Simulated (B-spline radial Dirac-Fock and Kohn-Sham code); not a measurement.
## Auger decay of the N2 hole in Lr³⁺

System: lawrencium as Lr³⁺, configuration [Rn] 5f14.

Level of theory: independent-particle radiative and Coulomb Auger rates from relativistic LDA hole-state orbitals, with Dirac-Fock energies; a radial B-spline solver. Kinetic energies are configuration averages from the vacuum level; the two-hole energies are estimated from single-hole states.

```csv
transition,kinetic energy (eV),width (meV),share (%)
N2-N4N6,26.34,513,4.0
N2-N4N7,43.90,2050,16.0
N2-N5N6,101.1,1260,9.8
N2-N4O1,197.6,728,5.7
N2-N4O2,289.0,618,4.8
N2-N5O2,366.4,507,3.9
N2-N4O3,407.3,603,4.7
N2-N4O5,559.6,396,3.1
N2-N6O2,803.6,438,3.4
N2-N7O2,824.7,657,5.1
```

Coster-Kronig rates are the weakest part of this model and often come out 1.5 to 2.5 times too large. Super-Coster-Kronig decay this fast strains the one-particle picture, and such widths tend to come out too large. The listed channels hold 60 % of the non-radiative rate. Summed by principal shells, of 12.9 eV in all: NNO 54.6 %, NNN 34.3 %, NNP 5.4 %, NOO 4.9 %, NOP 0.7 %.

Values without a named source are computed, but for edge energies of neutral atoms, which are taken from tables.
